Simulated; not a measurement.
`C[SiH](C)[AlH][OH]` + `[OH][Y]([OH])[OH]` → `C[O][Y]([OH])[OH]` + `C[SiH2][AlH][OH]`  (substitution at a C–Si bond)

Isolated molecules relaxed with PBE0-D4/def2-TZVP; ΔE leaves out vibrations. CBS: MP2 limit from def2 TZ/QZ plus the TZ coupled-cluster correction, frozen cores. Functionals use def2-TZVPP. B3LYP here is the variant with VWN-RPA as its local correlation; programs differ in this. Elements past krypton have def2 core potentials. For Y outer-core shells are correlated without core-valence functions, which leaves a few kJ/mol of doubt a bond. Each species was taken in one conformer, which may not be the lowest.

```json
{"level": "LDA (SPW92)", "ΔE (kJ/mol)": "83.5", "difference from CCSD(T)/CBS": "-8.1"}
{"level": "PBE-D4", "ΔE (kJ/mol)": "84.7", "difference from CCSD(T)/CBS": "-6.9"}
{"level": "revPBE-D4", "ΔE (kJ/mol)": "85.0", "difference from CCSD(T)/CBS": "-6.6"}
{"level": "BLYP-D4", "ΔE (kJ/mol)": "80.1", "difference from CCSD(T)/CBS": "-11.5"}
{"level": "r2SCAN-D4", "ΔE (kJ/mol)": "87.5", "difference from CCSD(T)/CBS": "-4.1"}
{"level": "B97M-V", "ΔE (kJ/mol)": "84.3", "difference from CCSD(T)/CBS": "-7.3"}
{"level": "PBE0-D4", "ΔE (kJ/mol)": "87.0", "difference from CCSD(T)/CBS": "-4.6"}
{"level": "r2SCANh-D4", "ΔE (kJ/mol)": "88.3", "difference from CCSD(T)/CBS": "-3.3"}
{"level": "r2SCAN0-D4", "ΔE (kJ/mol)": "89.2", "difference from CCSD(T)/CBS": "-2.4"}
{"level": "BHLYP-D4", "ΔE (kJ/mol)": "82.9", "difference from CCSD(T)/CBS": "-8.7"}
{"level": "CAM-B3LYP-D4", "ΔE (kJ/mol)": "82.3", "difference from CCSD(T)/CBS": "-9.3"}
{"level": "ωB97X-V", "ΔE (kJ/mol)": "84.0", "difference from CCSD(T)/CBS": "-7.6"}
{"level": "ωB97M-V", "ΔE (kJ/mol)": "89.6", "difference from CCSD(T)/CBS": "-2.0"}
{"level": "B2PLYP", "ΔE (kJ/mol)": "83.0", "difference from CCSD(T)/CBS": "-8.6"}
{"level": "PBE-QIDH", "ΔE (kJ/mol)": "89.1", "difference from CCSD(T)/CBS": "-2.5"}
{"level": "PBE", "ΔE (kJ/mol)": "81.7", "difference from CCSD(T)/CBS": "-9.9"}
{"level": "revPBE", "ΔE (kJ/mol)": "80.0", "difference from CCSD(T)/CBS": "-11.6"}
{"level": "BLYP", "ΔE (kJ/mol)": "74.4", "difference from CCSD(T)/CBS": "-17.2"}
{"level": "r2SCAN", "ΔE (kJ/mol)": "86.7", "difference from CCSD(T)/CBS": "-4.9"}
{"level": "PBE0", "ΔE (kJ/mol)": "84.4", "difference from CCSD(T)/CBS": "-7.2"}
{"level": "B3LYP", "ΔE (kJ/mol)": "77.6", "difference from CCSD(T)/CBS": "-14.0"}
{"level": "r2SCANh", "ΔE (kJ/mol)": "87.4", "difference from CCSD(T)/CBS": "-4.2"}
{"level": "r2SCAN0", "ΔE (kJ/mol)": "88.2", "difference from CCSD(T)/CBS": "-3.4"}
{"level": "BHLYP", "ΔE (kJ/mol)": "79.0", "difference from CCSD(T)/CBS": "-12.6"}
{"level": "CAM-B3LYP", "ΔE (kJ/mol)": "79.6", "difference from CCSD(T)/CBS": "-12.0"}
{"level": "LC-ωPBE", "ΔE (kJ/mol)": "88.1", "difference from CCSD(T)/CBS": "-3.5"}
{"level": "RPA@PBE/def2-TZVPP", "ΔE (kJ/mol)": "77.2", "difference from CCSD(T)/CBS": "-14.4"}
{"level": "HF/def2-SVP", "ΔE (kJ/mol)": "59.3", "difference from CCSD(T)/CBS": "-32.3"}
{"level": "MP2/def2-SVP", "ΔE (kJ/mol)": "74.0", "difference from CCSD(T)/CBS": "-17.6"}
{"level": "CCSD/def2-SVP", "ΔE (kJ/mol)": "64.5", "difference from CCSD(T)/CBS": "-27.1"}
{"level": "CCSD(T)/def2-SVP", "ΔE (kJ/mol)": "64.4", "difference from CCSD(T)/CBS": "-27.2"}
{"level": "MP2/def2-TZVPP", "ΔE (kJ/mol)": "94.1", "difference from CCSD(T)/CBS": "2.5"}
{"level": "SCS-MP2/def2-TZVPP", "ΔE (kJ/mol)": "86.1", "difference from CCSD(T)/CBS": "-5.5"}
{"level": "CCSD/def2-TZVPP", "ΔE (kJ/mol)": "85.0", "difference from CCSD(T)/CBS": "-6.6"}
{"level": "CCSD(T)/def2-TZVPP", "ΔE (kJ/mol)": "85.9", "difference from CCSD(T)/CBS": "-5.7"}
{"level": "MP2/def2-QZVPP", "ΔE (kJ/mol)": "97.2", "difference from CCSD(T)/CBS": "5.6"}
{"level": "SCS-MP2/def2-QZVPP", "ΔE (kJ/mol)": "89.3", "difference from CCSD(T)/CBS": "-2.3"}
{"level": "HF/CBS(def2)", "ΔE (kJ/mol)": "71.9", "difference from CCSD(T)/CBS": "-19.7"}
{"level": "MP2/CBS(def2)", "ΔE (kJ/mol)": "99.8", "difference from CCSD(T)/CBS": "8.2"}
{"level": "CCSD/CBS(def2)", "ΔE (kJ/mol)": "90.7", "difference from CCSD(T)/CBS": "-0.9"}
{"level": "CCSD(T)/CBS", "ΔE (kJ/mol)": "91.6", "difference from CCSD(T)/CBS": "0"}
```

Largest T1 diagnostic among the species: 0.014.

At CCSD(T), def2-SVP lies −27.2 kJ/mol from the extrapolated value and def2-TZVPP −5.7 kJ/mol. The D4 term adds +4.6 kJ/mol with B3LYP and +2.6 kJ/mol with PBE0; it sums over pairs of atoms, weighted by their polarisabilities, and B3LYP, whose exchange is more repulsive, gets the larger term.

CCSD(T)/CBS has its own doubt, a few kJ/mol and more with outer-core shells, so smaller differences from it don't rank the levels.

Wall times of runs on species here (7 to 14 atoms): revPBE-D4/def2-TZVPP single point (4 runs), 1.4 to 2.5 s each; PBE0-D4/def2-TZVPP single point (4 runs), 1.6 to 3.2 s each; r2SCAN-D4/def2-TZVPP single point (4 runs), 3.3 to 6.5 s each; B3LYP-D4/def2-TZVPP single point (4 runs), 2.3 to 4.9 s each; wB97M-V/def2-TZVPP single point (4 runs), 8 to 15 s each; CCSD(T)/def2-TZVPP single point (4 runs), 67 s to 6.2 min each. They ran on 2 to 4 threads of Arm Neoverse V1 or Intel Xeon Platinum 8488C. The hosts were shared, and the program was a development build.
